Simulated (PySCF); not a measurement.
# Radial density of Rn³⁺ (radon, charge +3)

UHF, [Xe] 4f14 5d10 6s2 6p3, high-spin 4S determinant. Computed with PySCF 2.14 in aug-cc-pwCVTZ-DK3, with scalar relativity by spin-free X2C-1e.

```json
{"r (bohr)": "0.0135", "4πr²ρ (e/bohr)": "115.4", "4πr²(ρα − ρβ)": "0.0191"}
{"r (bohr)": "0.0227", "4πr²ρ (e/bohr)": "110.6", "4πr²(ρα − ρβ)": "0.0474"}
{"r (bohr)": "0.0382", "4πr²ρ (e/bohr)": "158.0", "4πr²(ρα − ρβ)": "0.0473"}
{"r (bohr)": "0.0642", "4πr²ρ (e/bohr)": "143.4", "4πr²(ρα − ρβ)": "-0.0140"}
{"r (bohr)": "0.108", "4πr²ρ (e/bohr)": "146.6", "4πr²(ρα − ρβ)": "0.0784"}
{"r (bohr)": "0.182", "4πr²ρ (e/bohr)": "115.3", "4πr²(ρα − ρβ)": "-0.0021"}
{"r (bohr)": "0.306", "4πr²ρ (e/bohr)": "107.1", "4πr²(ρα − ρβ)": "0.1684"}
{"r (bohr)": "0.514", "4πr²ρ (e/bohr)": "51.96", "4πr²(ρα − ρβ)": "0.1261"}
{"r (bohr)": "0.865", "4πr²ρ (e/bohr)": "27.63", "4πr²(ρα − ρβ)": "0.1019"}
{"r (bohr)": "1.45", "4πr²ρ (e/bohr)": "8.569", "4πr²(ρα − ρβ)": "1.1019"}
{"r (bohr)": "2.45", "4πr²ρ (e/bohr)": "2.215", "4πr²(ρα − ρβ)": "1.4903"}
{"r (bohr)": "4.12", "4πr²ρ (e/bohr)": "0.08294", "4πr²(ρα − ρβ)": "0.0737"}
{"r (bohr)": "6.92", "4πr²ρ (e/bohr)": "0.0001460", "4πr²(ρα − ρβ)": "0.0001"}
```

Densities and radii are taken from the X2C orbitals without a picture-change correction, which distorts them close to the nucleus.

Spin-orbit coupling, which splits the p, d and f shells strongly at this Z, is absent. Spin-orbit coupling is strong in this species (close to jj coupling), so the high-spin LS determinant is a model state, not a physical level.

**Question.** Where is the radial spin density 4πr²(ρα − ρβ) most negative, and why is it negative at all?

**Answer.** Around r = 0.0642 bohr, down to -0.0140 e/bohr: exchange with the open shell polarises the paired shells in an unrestricted calculation.
